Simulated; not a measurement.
Ra2+, 86 electrons, occupied as [Hg] 6p4 6d2 (not the ground configuration). Method: Dirac Kohn-Sham, PW91, spin-unpolarised, spherical densities, finite nucleus; open shells fill j = l - 1/2 first; Fermi nuclear charge, rms radius 5.7211 fm; computed with a radial shooting solver on a logarithmic mesh with Libxc functionals.

Normalised radial functions P(r) = r R(r) (large component), r in bohr:

```
   r/bohr * 6p1/2 (the largest magnitude, 0.857, reaches the edge; | marks zero)
0.0006661                             *
  0.00091                             *
 0.001243                             *
 0.001698                             *
 0.002302                             |*
 0.003145                             |*
 0.004296                             |*
 0.005822                             | *
 0.007954                             | *
  0.01087                             |  *
  0.01485                             |   *
  0.02012                             |    *
  0.02749                             |    *
  0.03755                             |   *
   0.0513                             |*
  0.06952                          *  |
  0.09498                       *     |
   0.1298                        *    |
   0.1773                             | *
   0.2402                             |        *
   0.3282                             |      *
   0.4484                       *     |
   0.6077              *              |
   0.8302                        *    |
    1.134                             |              *
    1.549                             |                          *
      2.1                             |                      *
    2.869                             |           *
    3.919                             |   *
    5.354                             |*
    7.257                             *
    9.914                             *
```

6p1/2: eigenvalue -36.558 eV, 4 radial nodes at r = 0.0564, 0.166, 0.390, 0.907 bohr, <r> = 1.86 bohr, 90 % of the charge inside 2.67 bohr.

Cost: the calculation behind this took 0.22 s (wall time) on one thread (processor not recorded).
